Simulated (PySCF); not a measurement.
Mean harmonic wavenumber (cm⁻¹) of eight silicon and germanium compounds: PBE-D3(BJ) beside B3LYP-D3(BJ), computed with PySCF for isolated molecules in the bases named; differences from unrounded values. The eight are the first of their class met in an unordered collection, after screening for sound electronic states; none was chosen by its value. Each level has its own optimised geometry.

| molecule | basis | B3LYP-D3(BJ) | PBE-D3(BJ) | difference |
|---|---|---|---|---|
| C5H10Si, SMILES C([SiH2]/C=C/C)=C | def2-SVP | 1353 | 1315 | -38 |
| C₂H₄ClFSi, SMILES C=C[Si@H](F)Cl | def2-SVP | 1173 | 1139 | -34 |
| C2H7ClOSi, SMILES OCC[SiH2]Cl | def2-SVP | 1310 | ___ | ___ |
| C4H5NSi, SMILES C1[SiH2]C(=C1)C#N | def2-SVP | 1212 | 1176 | -36 |
| CH5FO2Si2, SMILES C(=O)O[SiH2][SiH2]F | def2-SVP | 1008 | 974 | -34 |
| Ge(F)3(SiH3) (F3GeH3Si), SMILES [F][Ge]([F])([F])[SiH3] | def2-SVP | 785 | ___ | ___ |
| C3H11NSi2, SMILES [SiH3]N(C[SiH3])C=C | def2-SVP | 1236 | 1198 | -38 |
| CH₁₀O₂Si₃, SMILES O[Si@@H](CO)[SiH2][SiH3] | def2-SVP | 1117 | ___ | ___ |

### Question
What belongs in the gaps? (Estimate from the structure and the level; the computed values follow.)

### Answer

- C2H7ClOSi, SMILES OCC[SiH2]Cl, PBE-D3(BJ): 1273
- C2H7ClOSi, SMILES OCC[SiH2]Cl, difference: -37
- CH₁₀O₂Si₃, SMILES O[Si@@H](CO)[SiH2][SiH3], PBE-D3(BJ): 1082
- CH₁₀O₂Si₃, SMILES O[Si@@H](CO)[SiH2][SiH3], difference: -35
- Ge(F)3(SiH3) (F3GeH3Si), SMILES [F][Ge]([F])([F])[SiH3], PBE-D3(BJ): 758
- Ge(F)3(SiH3) (F3GeH3Si), SMILES [F][Ge]([F])([F])[SiH3], difference: -27

PBE-D3(BJ) lies below B3LYP-D3(BJ) in 8 and above it in 0 of the eight; the mean signed difference is -35 and the largest -38 cm⁻¹.
